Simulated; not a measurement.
Reactions of GeH$_{8}$SSi$_{2}$ (`S[SiH2][SiH2][GeH3]`).

Program: an electronic-structure code. Geometries: PBE0-D4/def2-TZVP. ΔE: electronic, gas phase. CCSD(T)/CBS is the MP2 limit (def2-TZVPP, def2-QZVPP) plus CCSD(T) − MP2 in def2-TZVPP, frozen cores. This one scheme is used for every species. DFT in def2-TZVPP. B3LYP here is the variant with VWN-RPA as its local correlation; programs differ in this. For Ge, Se outer-core shells are correlated without core-valence functions, which leaves a few kJ/mol of doubt a bond. Scalar relativity is left out up to krypton. Each species was taken in one conformer, which may not be the lowest.

```json
{"reaction": "`S[SiH2][SiH2][GeH3]` + `CCl` → `S[SiH2]CCl` + `[SiH3][GeH3]`", "B2PLYP (kJ/mol)": "9", "ωB97M-V (kJ/mol)": "7", "B3LYP-D4 (kJ/mol)": "15"}
{"reaction": "`S[SiH2][SiH2][GeH3]` + HCl → `S[SiH2]Cl` + `[SiH3][GeH3]`", "B2PLYP (kJ/mol)": "-97", "ωB97M-V (kJ/mol)": "-96", "B3LYP-D4 (kJ/mol)": "-88"}
{"reaction": "`S[SiH2][SiH2][GeH3]` + `[AlH3]` → `[AlH2][SiH2]S` + `[SiH3][GeH3]`", "B2PLYP (kJ/mol)": "0", "ωB97M-V (kJ/mol)": "5", "B3LYP-D4 (kJ/mol)": "5"}
{"reaction": "`S[SiH2][SiH2][GeH3]` + `C[SeH]` → `C[Se][SiH2]S` + `[SiH3][GeH3]`", "B2PLYP (kJ/mol)": "-64", "ωB97M-V (kJ/mol)": "-64", "B3LYP-D4 (kJ/mol)": "-60"}
{"reaction": "`S[SiH2][SiH2][GeH3]` + `C[SeH]` → `C[Se][GeH3]` + `[SiH3][SiH2]S`", "B2PLYP (kJ/mol)": "-34", "ωB97M-V (kJ/mol)": "-31", "B3LYP-D4 (kJ/mol)": "-31"}
{"reaction": "`S[SiH2][SiH2][GeH3]` + `CB(C)[SiH3]` → `[SiH3][SiH2][SiH2][GeH3]` + `CB(C)S`", "B2PLYP (kJ/mol)": "-67", "ωB97M-V (kJ/mol)": "-65", "B3LYP-D4 (kJ/mol)": "-66"}
{"reaction": "`S[SiH2][SiH2][GeH3]` + BH₃ → `B[SiH2][GeH3]` + `[SiH3]S`", "B2PLYP (kJ/mol)": "13", "ωB97M-V (kJ/mol)": "16", "B3LYP-D4 (kJ/mol)": "18"}
{"reaction": "`S[SiH2][SiH2][GeH3]` + `CC(F)F` → `C[C](F)(F)[GeH3]` + `[SiH3][SiH2]S`", "B2PLYP (kJ/mol)": "64", "ωB97M-V (kJ/mol)": "62", "B3LYP-D4 (kJ/mol)": "66"}
{"reaction": "`S[SiH2][SiH2][GeH3]` + `C=CB(N)[SiH3]` → `N[B]([SiH3])[GeH3]` + `C=C[SiH2][SiH2]S`", "B2PLYP (kJ/mol)": "35", "ωB97M-V (kJ/mol)": "33", "B3LYP-D4 (kJ/mol)": "36"}
{"reaction": "`S[SiH2][SiH2][GeH3]` + `BO` → `BO[SiH2][GeH3]` + `[SiH3]S`", "B2PLYP (kJ/mol)": "-72", "ωB97M-V (kJ/mol)": "-69", "B3LYP-D4 (kJ/mol)": "-65"}
```

Question: Give the CCSD(T)/CBS values in the same order. (An estimate is asked.)

Answer: The calculation gave: 13, -89, 4, -63, -30, -66, 19, 66, 32, -65 kJ/mol.

Largest T1 diagnostic: 0.014, for `BO`.

Wall times of runs on species here (2 to 14 atoms): PBE0-D4/def2-TZVPP single point (25 runs), 0.2 to 5.5 s each on 2 to 8 threads; CCSD(T)/def2-QZVPP single point (5 runs), 0.95 to 37 s each on 2 threads; B97M-V/def2-TZVPP single point (18 runs), 0.7 to 15 s each on 2 to 8 threads; MP2/def2-QZVPP single point (20 runs), 5.5 to 53 s each on 2 to 8 threads; PBE0-D4/def2-TZVP relaxation (25 runs), 0.65 to 65 s each on 2 to 8 threads; CCSD(T)/def2-TZVPP single point (25 runs), 0.25 s to 5.4 min each on 2 to 8 threads. They ran on various Arm Neoverse and Intel Xeon processors (where recorded). Some hosts were shared with other jobs. The program was a development build.
